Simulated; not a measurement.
Cost and result up the ladder for trans-Co(H2O)2(tfac)2 (C₁₀H₁₂CoF₆O₆) (35 atoms). Charge 0, multiplicity 4. Geometry: PBE-D4/def2-SVP.

```xyz
35

C     2.761   -0.123    1.023
C     4.236    0.053    0.741
C     2.307   -0.145    2.373
C     0.964   -0.330    2.732
C     0.600   -0.428    4.226
C    -2.763    0.119   -1.022
C    -4.238   -0.058   -0.742
C    -2.307    0.144   -2.372
C    -0.965    0.332   -2.730
C    -0.601    0.432   -4.223
Co   -0.002    0.001    0.002
F    -0.323    0.502    4.547
F     1.664   -0.254    5.044
F     0.073   -1.645    4.495
F    -1.664    0.263   -5.042
F     0.319   -0.502   -4.545
F    -0.067    1.646   -4.490
O    -0.188   -2.162   -0.326
O     0.192    2.164    0.322
O     1.999   -0.244    0.007
O    -0.045   -0.462    1.962
O    -2.003    0.242   -0.005
O     0.044    0.465   -1.959
H    -0.336   -2.397    0.613
H     0.756   -2.376   -0.472
H    -0.749    2.389    0.466
H     0.343    2.390   -0.620
H     4.401    1.067    0.316
H     4.556   -0.670   -0.036
H     4.866   -0.057    1.644
H     3.047   -0.052    3.177
H    -4.559    0.664    0.036
H    -4.403   -1.073   -0.318
H    -4.867    0.053   -1.645
H    -3.047    0.052   -3.176
```

The program on 4 threads of AMD EPYC 7R13 on a shared host and a share (37 GiB) of an NVIDIA H100 80GB HBM3. Times are rough, and most runs start from the orbitals of an earlier one. ωB97X-V/def2-TZVP serves as the yardstick here, not as an exact answer. Differences are given only for rows in sets of like size (and for xTB, whose basis is part of the method), since another set adds its own error. Binding counts from free atoms at the same level (C triplet, Co quartet, F doublet, O triplet, H doublet; other spins of the atoms weren't run), without zero-point energy or a counterpoise term.

Correlated methods freeze 27 core orbitals; core or outer-core shells of Co are correlated, in sets that lack core-valence functions. The rows differ in basis, and correlated rows in double-zeta sets carry the largest basis error. Single mean-field runs in def2-TZVP are fitted with def2-universal-jkfit. No other spin state of charge 0 was run. Another isomer (quartet) lies 0.05 eV lower at PBE0-D4/def2-TZVP; other spin states weren't run for this one.

Run but left out: HF/STO-3G (⟨S²⟩ 5.04, where a pure state has 3.75).

Correlated methods converge slowly with the basis, most of all in double-zeta sets.

| level | functions | wall time | binding energy per atom (eV) | difference from ωB97X-V/def2-TZVP (eV) |
| --- | --- | --- | --- | --- |
| PBE-D4/def2-SVP | 399 | 5 s | 4.80 | – |
| MP2/def2-SVP | 399 | 6.5 s | 4.45 | – |
| PBE0-D4/def2-SVP | 399 | 8 s | 4.62 | – |
| PBE0-D4/def2-TZVP | 799 | 12 s | 4.52 | 0.02 |
| PBE-D4/def2-TZVP (with forces) | 799 | 14 s | 4.68 | 0.18 |
| r2SCAN-D4/def2-TZVP | 799 | 18 s | 4.53 | 0.04 |
| ωB97X-V/def2-TZVP | 799 | 19 s | 4.50 | 0.00 |
